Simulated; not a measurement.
Reactions of AlGeH$_{5}$, SMILES `[AlH2][GeH3]`.

Calculated with an electronic-structure code (gas phase, PBE0-D4/def2-TZVP geometries, no zero-point term in ΔE). CCSD(T)/CBS is the MP2 limit (def2-TZVPP, def2-QZVPP) plus CCSD(T) − MP2 in def2-TZVPP, frozen cores. This one scheme is used for every species. Double bonds are as drawn, so ΔE can hold a change between cis and trans. DFT in def2-TZVPP. B3LYP here is the variant with VWN-RPA as its local correlation; programs differ in this. For Br, Ge, Se outer-core shells are correlated without core-valence functions, which leaves a few kJ/mol of doubt a bond. Scalar relativity is left out up to krypton. One conformer a species, not always the lowest.

```csv
reaction,ωB97X-V (eV),B3LYP-D4 (eV),MP2/CBS(def2) (eV),CCSD(T)/CBS(def2) (eV)
`[AlH2][GeH3]` + GeH₄ → digermane + `[AlH3]`,-0.02,-0.03,-0.06,-0.02
`[AlH2][GeH3]` + `C[SeH]` → `C[Se][GeH3]` + `[AlH3]`,-0.28,-0.29,-0.37,-0.28
`[AlH2][GeH3]` + `SC1O[SiH2][SiH2]1` → `[AlH2][CH]1O[SiH2][SiH2]1` + `[SH][GeH3]`,-0.50,-0.50,-0.55,-0.49
`[AlH2][GeH3]` + HBr → `[GeH3][Br]` + `[AlH3]`,-0.56,-0.52,-0.57,-0.49
`[AlH2][GeH3]` + `C[Si](O)(F)Cl` → `C[Si](F)(Cl)[O][AlH2]` + GeH₄,-1.46,-1.48,-1.52,-1.45
`[AlH2][GeH3]` + ethanol → `CC[O][AlH2]` + GeH₄,-1.20,-1.23,-1.25,-1.17
`[AlH2][GeH3]` + H₂S → `[AlH2][SH]` + GeH₄,-1.00,-0.98,-1.06,-0.99
`[AlH2][GeH3]` + `F/C=C/F` → `F/C=[C](\F)[AlH2]` + GeH₄,0.00,0.01,-0.03,0.03
`[AlH2][GeH3]` + `[OH][AlH2]` → `[AlH2][O][AlH2]` + GeH₄,-1.44,-1.45,-1.49,-1.42
`[AlH2][GeH3]` + `CCN` → `CC[NH][GeH3]` + `[AlH3]`,0.29,0.33,0.24,0.31
```

Largest T1 diagnostic: 0.014, for `SC1O[SiH2][SiH2]1`.

Wall-clock times of runs on species here (2 to 13 atoms): PBE0-D4/def2-TZVPP single point (23 runs), 0.25 to 6 s each on 2 to 4 threads; PBE0-D4/def2-TZVP vibrational analysis (20 runs), 2.9 s to 3.3 min each on 2 to 4 threads, plus one NVIDIA H100 GPU for one of the runs. They ran on various AMD EPYC, Arm Neoverse and Intel Xeon processors (where recorded). Some hosts and some GPUs were shared, so the times are rough. The program was a development build.
